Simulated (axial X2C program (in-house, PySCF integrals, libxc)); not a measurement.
Ω levels of HMtH from open-shell CI on d7 s0 p(π)0

Computed with an in-house all-electron X2C program for linear molecules (integrals from PySCF): two-component X2C with atomic mean-field Coulomb and Gaunt terms, basis H dyall-v3z, Mt dyall-v3z (cores contracted in-house). Orbitals come from Hartree–Fock averaged over the configuration Mt d7 s0 p(π)0; CI then distributes these electrons over the d, s, p(π) shells of Mt.

H–Mt–H held linear, both bonds 1.717 Å (near the minimum of the configuration average).

Lowest levels of this model:

```tsv
Ω	energy (cm⁻¹)	g∥	configuration
5/2	0	6.47	100% d7
3/2	621	3.77	100% d7
7/2	1796	9.39	100% d7
1/2	2538	1.08	100% d7
3/2	3058	3.59	100% d7
9/2	5488	11.46	100% d7
1/2	9812	1.51	100% d7
1/2	12181	0.14	100% d7
5/2	12496	6.94	100% d7
3/2	13353	3.89	100% d7
7/2	14792	8.20	100% d7
5/2	14821	6.01	100% d7
1/2	15965	1.46	100% d7
3/2	16799	2.40	100% d7
9/2	17267	9.89	100% d7
5/2	19572	6.40	100% d7
11/2	20368	12.00	100% d7
7/2	21237	7.84	100% d7
```

g∥ is the magnitude of 2⟨Lz + ge Sz⟩ for the +Ω component.

(1) From Ω and g∥ of the lowest level, whose 2⟨Lz + ge Sz⟩ is positive, find ⟨Sz⟩ and ⟨Lz⟩ (ge = 2.0023).

Occupations of the active spinors in the lowest level by ω, shell by shell in order of energy: -5/2: 0.03; -3/2: 0.96 0.20 0.00; -1/2: 0.99 0.82 0.00 0.00; 1/2: 0.97 0.83 0.00 0.00; 3/2: 0.98 0.23 0.00; 5/2: 1.00. The leading determinant has weight 0.75 among 1119.

This point took 3.4 s on 1 thread of Arm Neoverse V1, with other jobs on the host.

Dynamic correlation is missing, so gaps between terms are too wide and other configurations may lie lower; the lowest level listed is that of this model, not necessarily the ground state. For d shells the ligand-field splittings (σ, π, δ) and their order can be off by a thousand cm⁻¹ or more. At most 4 roots were kept for each Ω > 0 (twice that for Ω = 0) within 3.2 eV of the lowest, so higher up levels can be missing between those listed; levels with Ω > 0 are doubly degenerate and listed once, Ω = 0 levels singly. Some active spinors are only partly of the character that their shell is named for, so the shell names and counts are nominal. States that fill the shells left empty in the average are placed too high. The molecule was held linear; bending was not examined.

Results:

(1) Ω = ⟨Lz⟩ + ⟨Sz⟩ = 5/2 and ⟨Lz⟩ + ge⟨Sz⟩ = 3.235, so ⟨Sz⟩ = 0.73 and ⟨Lz⟩ = 1.77.
